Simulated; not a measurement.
## Match the barriers

Saddle point of CH13ClGe4, closed shell (CH₁₂Ge₄ ([CH3][Ge]([GeH3])([GeH3])[GeH3]) + HCl → CH₉ClGe₃ ([CH3][Ge]([Cl])([GeH3])[GeH3]) + GeH₄; bonds formed: Ge1–Cl7, Ge2–H6; bonds broken: Ge1–Ge2, H6–Cl7), PBE0-D4/def2-TZVP structure:

| atom | x (Å) | y (Å) | z (Å) |
| --- | --- | --- | --- |
| Ge1 | -0.3431 | -0.0611 | -0.3133 |
| Ge2 | 1.9990 | -0.1144 | 1.3737 |
| Ge3 | -0.2584 | 1.8208 | -1.8353 |
| Ge4 | -2.2723 | -0.5772 | 1.0560 |
| C5 | 0.5147 | -1.6775 | -1.0627 |
| H6 | 0.6089 | 0.7514 | 1.0100 |
| Cl7 | -0.6294 | 2.2625 | 1.4092 |
| H8 | 2.4708 | 0.8596 | 2.4534 |
| H9 | 1.6747 | -1.4995 | 1.9413 |
| H10 | 2.9749 | -0.1988 | 0.1958 |
| H11 | -1.5570 | 2.6160 | -1.7170 |
| H12 | 0.9783 | 2.6604 | -1.5072 |
| H13 | -0.1122 | 1.2603 | -3.2712 |
| H14 | -2.8126 | -1.9579 | 0.6112 |
| H15 | -1.8230 | -0.6721 | 2.5159 |
| H16 | -3.3395 | 0.4935 | 0.8384 |
| H17 | 0.6493 | -2.4670 | -0.3234 |
| H18 | -0.1871 | -2.0388 | -1.8220 |
| H19 | 1.4639 | -1.4599 | -1.5527 |

Computed with an electronic-structure code (basis: def2-TZVPP, with def2-QZVPP for the basis limit); correlated methods freeze the cores. Filled d shells of the heavier atoms are correlated. The def2 sets are not built for correlating such inner shells, so the correlated values are less sure here. B3LYP uses VWN-RPA correlation. Extrapolation: Hartree–Fock as exp(−7.88 √X), correlation as X^−2.97. Four methods, as single points on the PBE0-D4 structures, gave these electronic barriers from the start structure: 1.312, 1.608, 1.739, 2.004 eV.

Problem. The methods were, in alphabetical order, B3LYP-D4, BHLYP-D4, HF, SPW92. Which gave which? (A judgement: the text doesn't fix the answer.)

Solution. The calculation gives: SPW92 1.312; B3LYP-D4 1.608; BHLYP-D4 1.739; HF 2.004 eV. For comparison, CCSD(T) at an estimated basis limit (MP2 extrapolated from triple and quadruple zeta, plus CCSD(T) − MP2 in triple zeta) gives 1.677 eV.

T1 diagnostic: at most 0.013.

Labels in which every atom is bracketed show which atoms are joined, not bond orders.

For scale, one of the runs: CCSD(T)/def2-TZVPP, 447 basis functions, launched by `dft run in.yaml --threads 5 --pin off --events-out ev --progress --plain --max-ram 66560MiB --backend cuda --devices 0, --max-vram 37GiB`. The run took 59 s on 5 CPU threads of an AMD EPYC 7R13 and a share of one NVIDIA H100 (shared host), with 1.1 GiB of host memory at its peak.
